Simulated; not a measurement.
Consider the redistribution: `C[S][Al]([OH])[SiH3]` + `OB(Cl)CF` → `[OH][Al]([SiH3])[Cl]` + `CSB(O)CF`.

Calculated with an electronic-structure code (gas phase, PBE0-D4/def2-TZVP geometries, no zero-point term in ΔE). CBS: MP2 limit from def2 TZ/QZ plus the TZ coupled-cluster correction, frozen cores. DFT in def2-TZVPP. B3LYP here is the variant with VWN-RPA as its local correlation; programs differ in this. One conformer a species, not always the lowest.

**Question.** Is it downhill or uphill in electronic energy at CCSD(T)/CBS, and by how much? (Best estimate.)

**Answer.** Computed: Downhill: ΔE = -47.2 kJ/mol.

**Question.** What do these levels give: PBE-D4, B3LYP-D4, ωB97X-V, HF/def2-TZVPP, SCS-MP2/def2-QZVPP, CCSD/CBS(def2)? (Best estimate.)

**Answer.** The calculation gave: PBE-D4 -43.2, B3LYP-D4 -46.9, ωB97X-V -47.9, HF/def2-TZVPP -51.2, SCS-MP2/def2-QZVPP -48.2, CCSD/CBS(def2) -48.2 kJ/mol.

Largest T1 diagnostic among the species: 0.013.

In def2-TZVPP, CCSD(T) changes the Hartree–Fock value by +5.0 kJ/mol (the triples alone add +1.0 kJ/mol) and MP2 changes it by +4.1 kJ/mol.

Wall-clock times of runs on species here (8 to 12 atoms): PBE-D4/def2-TZVPP single point (4 runs), 2.5 to 3.5 s each; CCSD(T)/def2-TZVPP single point (4 runs), 63 s to 7 min each. They ran on 2 to 4 threads of Arm Neoverse V1 or Arm Neoverse V2. The hosts were shared with other jobs. The program was a development build.
